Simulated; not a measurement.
An input meant for [Ni(dmso-O)(NH3)5]2+ (C₂H₂₁N₅NiOS²⁺) (charge 2, triplet).

```yaml
crystal:
  periodic: [false, false, false]
  atoms:
    - {symbol: Ni, position_ang: [0.056275, 0.280508, -1.054459]}
    - {symbol: O, position_ang: [-0.049751, 0.288998, 0.979831]}
    - {symbol: S, position_ang: [0.390557, -0.872653, 2.165986]}
    - {symbol: C, position_ang: [-1.153668, -0.846862, 3.292751]}
    - {symbol: C, position_ang: [1.512009, -0.351315, 3.211658]}
    - {symbol: H, position_ang: [-1.101285, -1.242466, 4.084889]}
    - {symbol: H, position_ang: [-1.267305, 0.205984, 3.464347]}
    - {symbol: H, position_ang: [-2.142967, -1.350809, 2.428846]}
    - {symbol: H, position_ang: [1.109370, 0.831279, 3.752099]}
    - {symbol: H, position_ang: [2.362692, -0.353808, 2.688499]}
    - {symbol: H, position_ang: [1.597825, -0.973160, 4.008543]}
    - {symbol: N, position_ang: [-0.165890, 0.174592, -3.299585]}
    - {symbol: H, position_ang: [0.488224, -0.174763, -3.654749]}
    - {symbol: H, position_ang: [-0.249502, 1.286584, -3.407866]}
    - {symbol: H, position_ang: [-0.958020, -0.050365, -3.569526]}
    - {symbol: N, position_ang: [2.107448, -0.238508, -1.190638]}
    - {symbol: H, position_ang: [2.584413, 0.282046, -1.826953]}
    - {symbol: H, position_ang: [2.476993, -0.962864, -1.214581]}
    - {symbol: H, position_ang: [2.519994, 0.355964, -0.245171]}
    - {symbol: N, position_ang: [-2.019854, 0.703233, -0.758789]}
    - {symbol: H, position_ang: [-2.293497, 0.915798, 0.257469]}
    - {symbol: H, position_ang: [-2.846479, -0.375142, -0.863970]}
    - {symbol: H, position_ang: [-2.687481, 1.052491, -1.425923]}
    - {symbol: N, position_ang: [0.404629, 2.375480, -0.911755]}
    - {symbol: H, position_ang: [-0.481654, 2.844456, -1.206153]}
    - {symbol: H, position_ang: [1.127795, 2.653982, -1.302984]}
    - {symbol: H, position_ang: [0.189825, 2.416592, 0.135150]}
    - {symbol: N, position_ang: [-0.205721, -1.983620, -1.317105]}
    - {symbol: H, position_ang: [-1.195943, -2.272315, -1.417572]}
    - {symbol: H, position_ang: [-0.007090, -2.500586, -0.412018]}
    - {symbol: H, position_ang: [0.247623, -2.366974, -1.694817]}
basis:
  gaussian: {orbitals: cc-pVDZ}
total_charge: 2
magnetization: {spin_polarized: true, initial_magnetization: 2}
hamiltonian: {xc: {name: B97M-V}}
scf: {lower_state_search: off}
relax: {f_tol: 0.001, max_steps: 1}
```

```sh
$ dft run in.yaml --threads 2 --pin off --events-out ev --progress --plain --max-ram 22528MiB --backend cuda --devices 0, --max-vram 18GiB
```

It prints (some lines left out):

```
Functional definition: B97M-V
3472 factors; their error is unknown
mean field evaluation 1: about -63623.1237 eV, gradient 1.8e2 eV
mean field evaluation 2: about -60787.5232 eV, gradient 6.3e2 eV
mean field evaluation 4: about -61617.8406 eV, gradient 4.4e2 eV
mean field evaluation 8: about -63752.9269 eV, gradient 8.6e0 eV
mean field evaluation 16: about -63754.8141 eV, gradient 3.0e-6 eV
mean field -63754.81405918 eV, -2342.9462021099 hartree, gradient 2.5e-6 eV, S^2 2.003925; 0 other end points of the search recorded, 0 dependent functions left out
reference -63754.81416791 eV, -2342.9462061054 hartree; 60, 58 occupied and 218, 220 virtual orbitals, 3472 factors
relax step   1: F+E_penalty+E_count = -63754.81405918 eV  Δ(F+E_penalty+E_count) = +0.000e0 eV  max|allowed force component| = 2.772e1 eV/Å  Δτ_max = 0.0000 Å  (68 SCF iters, accepted)
Error: geometry relaxation did not converge after 1 steps: max|allowed force component| = 2.77e1 eV/Å (threshold 1.0e-3). Raise `relax.max_steps` over both its present limit and 1, loosen `relax.f_tol`, or start from a geometry closer to equilibrium. Where this run's directory can be resumed (`checkpoint.write`), a resume goes on for up to `relax.max_steps` more
```

In this input the relaxation is allowed too few steps for its threshold. The SCF steps converged, but the relaxation ran out of steps.

The run behind this (31 atoms in its input) lasted 8.1 s of wall time on one NVIDIA H100 GPU, with 2 threads of AMD EPYC 7R13. The host and GPU were shared, so the time is rough. The program was a development build.
